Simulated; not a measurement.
Cu(SMe2)(N(SiH3)2) (C₂H₁₂CuNSSi₂): single points at one geometry.

```yaml
crystal:
  periodic: [false, false, false]
  atoms:
    - {symbol: Cu, position_ang: [-0.070178, -0.585678, 0.018852]}
    - {symbol: S, position_ang: [-0.081443, -0.595467, 2.171663]}
    - {symbol: C, position_ang: [-1.344255, 0.642608, 2.610329]}
    - {symbol: C, position_ang: [1.426794, 0.315821, 2.635033]}
    - {symbol: H, position_ang: [-1.170326, 1.583214, 2.069171]}
    - {symbol: H, position_ang: [-1.331593, 0.809585, 3.697647]}
    - {symbol: H, position_ang: [-2.316015, 0.224157, 2.315584]}
    - {symbol: H, position_ang: [1.483409, 1.272164, 2.096487]}
    - {symbol: H, position_ang: [1.436817, 0.479117, 3.722970]}
    - {symbol: H, position_ang: [2.279486, -0.315882, 2.351810]}
    - {symbol: N, position_ang: [-0.068526, -0.497081, -1.809586]}
    - {symbol: Si, position_ang: [-0.003641, 1.105799, -2.430885]}
    - {symbol: Si, position_ang: [-0.069941, -1.975433, -2.692497]}
    - {symbol: H, position_ang: [1.258828, 1.426764, -3.184387]}
    - {symbol: H, position_ang: [-0.074634, 2.093909, -1.296491]}
    - {symbol: H, position_ang: [-1.137465, 1.443095, -3.360038]}
    - {symbol: H, position_ang: [-1.198262, -2.076282, -3.682304]}
    - {symbol: H, position_ang: [-0.208880, -3.137797, -1.752539]}
    - {symbol: H, position_ang: [1.189815, -2.212642, -3.480840]}
basis:
  gaussian: {orbitals: def2-TZVPD, initial_orbitals: start.molden}
hamiltonian: {xc: r2scan, dispersion: d4}
scf: {omitted_lower_state_checks: [starts]}
output: {orbitals: {seedname: orbitals}}
```

The file start.molden holds the orbitals of an earlier run on this structure, at another level or in another basis.

```sh
$ dft run in.yaml --threads 4 --pin off --events-out ev --progress --plain --max-ram 4787MiB
```

It prints (some lines left out):

```
Functional definition: r2SCAN
2451 factors; their error is unknown
mean field evaluation 1: about -74991.1121 eV, gradient 1.4e1 eV
mean field evaluation 2: about -74991.2777 eV, gradient 3.4e-1 eV
mean field evaluation 4: about -74991.2214 eV, gradient 1.8e-3 eV
mean field -74991.22139107 eV, -2755.8765552463 hartree, gradient 1.7e-5 eV, S^2 0.000000; 0 other end points of the search recorded, 0 dependent functions left out
reference -74991.22141846 eV, -2755.8765562527 hartree; 52, 52 occupied and 347, 347 virtual orbitals, 2451 factors
Total energy: -74991.36630270 eV, -2755.8818806504 hartree
Checks for a lower state left out: starts
```

Run time 19 s (4 threads of Arm Neoverse V1 on a shared host), peak host memory 1.1 GiB.

As the first input, with `gaussian: {orbitals: def2-SVP, initial_orbitals: start.molden}`, `hamiltonian: {xc: pbe0, dispersion: d4}` (abridged; 4.8 s):

```
Functional definition: PBE0
mean field -74953.79946887 eV, -2754.5013249711 hartree, gradient 3.4e-5 eV, S^2 0.000000
Total energy: -74954.27386590 eV, -2754.5187587403 hartree
Checks for a lower state left out: starts
```

The first input with `gaussian: {orbitals: 6-31G}`, `hamiltonian: {xc: hf}` (abridged; 1.6 s):

```
Functional definition: HF
mean field -74858.01209150 eV, -2750.9812037796 hartree, gradient 1.4e-5 eV, S^2 0.000000
Total energy: -74858.01209150 eV, -2750.9812037796 hartree
Checks for a lower state left out: starts
```

As the first input, with `gaussian: {orbitals: def2-TZVP, initial_orbitals: start.molden}`, `hamiltonian: {xc: pbe0, dispersion: d4}` (abridged; 13 s):

```
Functional definition: PBE0
mean field -74973.99339760 eV, -2755.2434381637 hartree, gradient 1.8e-5 eV, S^2 0.000000
Total energy: -74974.46779420 eV, -2755.2608719174 hartree
Checks for a lower state left out: starts
```

The first input with `gaussian: {orbitals: def2-SVP, initial_orbitals: start.molden}`, `hamiltonian: {xc: pbe, dispersion: d4}` (abridged; 3.4 s):

```
Functional definition: PBE
mean field -74950.45715638 eV, -2754.3784972524 hartree, gradient 1.8e-5 eV, S^2 0.000000
Total energy: -74951.00772414 eV, -2754.3987302445 hartree
Checks for a lower state left out: starts
```

As the first input, with `gaussian: {orbitals: def2-TZVP, initial_orbitals: start.molden}`, `hamiltonian: {xc: {name: revPBE}, dispersion: d4}` (abridged; 6 s):

```
Functional definition: revPBE
mean field -74986.49460009 eV, -2755.7028488817 hartree, gradient 8.7e-6 eV, S^2 0.000000
Total energy: -74987.99961814 eV, -2755.7581572748 hartree
Checks for a lower state left out: starts
```

First input, but with `gaussian: {orbitals: def2-TZVP, initial_orbitals: start.molden}`, `hamiltonian: {xc: pbe}`, `correlation: {method: rpa, frozen_orbitals: {C: 1, Cu: 9, H: 0, "N": 1, S: 5, Si: 5}}` and without the key `output` (abridged; 18 s):

```
Functional definition: PBE
mean field -74971.11571608 eV, -2755.1376853185 hartree, gradient 2.3e-6 eV, S^2 0.000000
27 core orbitals not correlated: weight in the atoms' cores, before any rotation towards them, 1.000 or more for the frozen orbitals, at most 0.000 for the correlated occupied ones
Total energy: -74933.81090734 eV, -2753.7667588834 hartree
Checks for a lower state left out: starts
```

Geometry: r2SCAN-D4/def2-SVP.

The 6-31G sets use Cartesian d functions. Correlated methods freeze 27 core orbitals.
